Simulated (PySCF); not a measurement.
Dipole moment and polarisability of `CCO[BH2-][PH3+]`

Compound: C2H10BOP.
Geometry (PBE0-D3(BJ)/def2-SVP, Å), atoms numbered from 1 in this order:
```xyz
15
C2H10BOP angstrom
C     -2.5140    0.0425    0.6316
C     -1.2800   -0.7320    0.2271
O     -0.1828    0.1296    0.1623
B      1.0624   -0.4804   -0.1724
P      2.4252    0.9630   -0.0631
H     -3.3944   -0.6158    0.6867
H     -2.7220    0.8416   -0.0963
H     -2.3674    0.5119    1.6165
H     -1.0896   -1.5498    0.9538
H     -1.4467   -1.2244   -0.7541
H      1.5436   -1.2827    0.6355
H      1.2341   -0.8476   -1.3397
H      2.6584    1.6156    1.1733
H      2.3266    2.0922   -0.9141
H      3.7313    0.5189   -0.3731
```

Level: B3LYP/def2-SVPD (PySCF), static field, nuclei fixed, core orbitals frozen in the response. The polarisability tensor in these axes (au):

```
x   90.50 10.11 -2.03
y   10.11 77.49  0.68
z   -2.03  0.68 67.58
```

Question: Give the principal values, the mean and the anisotropy Δα = √{½[(α1 − α2)² + (α2 − α3)² + (α1 − α3)²]}.

Answer: Principal values 67.01, 72.47 and 96.09 au; mean 78.52 au = 11.64 Å³ = 12.95 × 10⁻⁴⁰ C²·m²/J; Δα = 26.77 au (34 % of the mean).

Question: What is the dipole moment, and where does it point?

Answer: (2.69, 2.11, 0.11) D, 3.42 D in size, pointing from the negative to the positive side. Measured along this direction, the outermost atoms are H6 at the negative end and H15 and H13 at the positive end.

Question: Rayleigh depolarisation ratio (linearly polarised light, static tensor)?

Answer: ρ = 3Δα²/(45ᾱ² + 4Δα²) = 2149.7/(277475 + 2866.2) = 0.00767.

Question: What are the principal values of the traceless quadrupole moment, Θ = ½Σq(3rr − r²1), about the centre of nuclear charge?

Answer: -8.55, -4.51, 13.06 D·Å. The values depend on the origin, since the dipole doesn't vanish. The electronic extent ⟨r²⟩ about the same centre is 933 bohr², a root-mean-square distance of 2.29 Å for the 50 electrons.

Question: Refractivity n − 1 of an ideal gas of it at 298.15 K and 1 atm, from the electronic α?

Answer: N = p/kT = 2.4615 × 10¹⁹ cm⁻³, so n − 1 = 2π × N × 11.64 × 10⁻²⁴ cm³ = 1800 × 10⁻⁶ at long wavelengths, for an ideal gas.

Geometry: PBE0-D3(BJ)/def2-SVP, one conformer, isolated molecule.

The run behind these numbers computed excited states as well. Time: 27 s wall; peak memory 0.76 GiB. Hardware: one thread of an Intel Xeon Platinum 8259CL at 2.50 GHz, on a shared host.
